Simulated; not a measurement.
Sum of <r^2> over all electrons (bohr^2) across the periodic table, ions of charge +4 in their NIST ground configurations, period by period with the f blocks last; some elements are not shown. Calculated with a radial shooting solver on a logarithmic mesh with Libxc functionals: Dirac Kohn-Sham, PBE, spin-unpolarised, spherical densities, finite nucleus; open shells fill j = l - 1/2 first; Fermi nuclear charge, rms radius of each element as measured or else 0.836 A^(1/3) + 0.57 fm.

C 0.194  N 1.44  O 2.14  F 2.47  Ne 2.68
Mg 2.87  Al 2.91  Si 2.92  P 5.31  S 6.91  Cl 8.28  Ar 9.17
K 9.75  Ca 10.1  Sc 10.3  Ti 10.4  V 10.7  Cr 10.9  Mn 11.0  Fe 11.0  Co 11.0  Ni 11.0  Cu 10.9  Zn 10.9  Ga 10.8  Ge 10.7  As 12.6  Se 14.0  Br 15.8  Kr 17.0
Rb 18.0  Sr 18.8  Zr 19.7  Nb 20.9  Mo 21.7  Tc 22.2  Ru 22.6  Rh 22.8  Pd 22.9  Ag 22.9  Cd 22.9  In 22.8  Sn 22.7  Sb 24.8  Te 26.6  I 28.8  Xe 30.5
Cs 32.0  Ba 33.2  Lu 29.1  Hf 28.8  Ta 30.1  W 31.1  Re 31.9  Os 32.5  Ir 33.0  Pt 33.4  Au 33.7  Hg 33.9  Tl 34.0  Pb 34.0  Bi 35.9  Po 37.4  At 39.6  Rn 41.3
Fr 43.3  Ra 45.0  Lr 43.2  Rf 42.8  Db 44.3  Sg 45.6  Bh 46.6  Hs 47.4
La 34.1  Ce 34.7  Pr 34.3  Nd 33.8  Pm 33.4  Sm 32.9  Eu 32.5  Gd 32.0  Tb 31.6  Dy 31.1  Ho 30.7  Er 30.3  Tm 29.9  Yb 29.5
Ac 46.3  Th 47.4  Pa 47.4  U 47.3  Np 47.1  Pu 46.8  Am 46.5  Cm 46.1  Bk 45.7  Cf 45.3  Es 44.9  Fm 44.5  Md 44.1  No 43.6

Run times: 101 timed runs behind this needed 0.02 to 2.6 s of wall time each (median 0.12 s), on one thread (processor not recorded).
